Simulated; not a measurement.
```yaml
crystal:
  periodic: [false, false, false]
  atoms:
    - {symbol: Cu, position_ang: [-1.118903, -1.183240, 0.370866]}
    - {symbol: Cu, position_ang: [-0.158852, 0.149718, -1.661947]}
    - {symbol: Cu, position_ang: [1.301371, -1.405011, -0.290091]}
    - {symbol: Cu, position_ang: [1.649831, 0.978742, -0.128594]}
    - {symbol: Cu, position_ang: [0.772564, -0.248065, 1.758651]}
    - {symbol: Cu, position_ang: [-0.733227, 1.397070, 0.569946]}
    - {symbol: Se, position_ang: [-0.454133, -2.195212, -1.665147]}
    - {symbol: Se, position_ang: [-1.494800, 0.046933, 2.358991]}
    - {symbol: Se, position_ang: [0.236159, 2.459085, -1.312675]}
basis:
  gaussian: {orbitals: def2-TZVPD, initial_orbitals: start.molden}
total_charge: -1
magnetization: {spin_polarized: true, initial_magnetization: 1}
hamiltonian: {xc: pbe0, dispersion: d4}
scf: {omitted_lower_state_checks: [starts]}
output: {orbitals: {seedname: orbitals}}
```

The file start.molden holds the orbitals of an earlier run on this structure, at another level or in another basis.

```sh
$ dft run in.yaml --threads 4 --pin off --events-out ev --progress --plain --max-ram 6963MiB
```

(1) Does this run fit into the memory that it is given?

## Answers

(1) No. It has 459 basis functions, and the program plans for 13 GiB where 7 GiB are given.

Run time: the PBE0-D4/def2-TZVPD single point behind this (9 atoms in its input) lasted 12 s of wall time on 4 threads of Arm Neoverse V2. The host was shared with other jobs. The program was a development build.
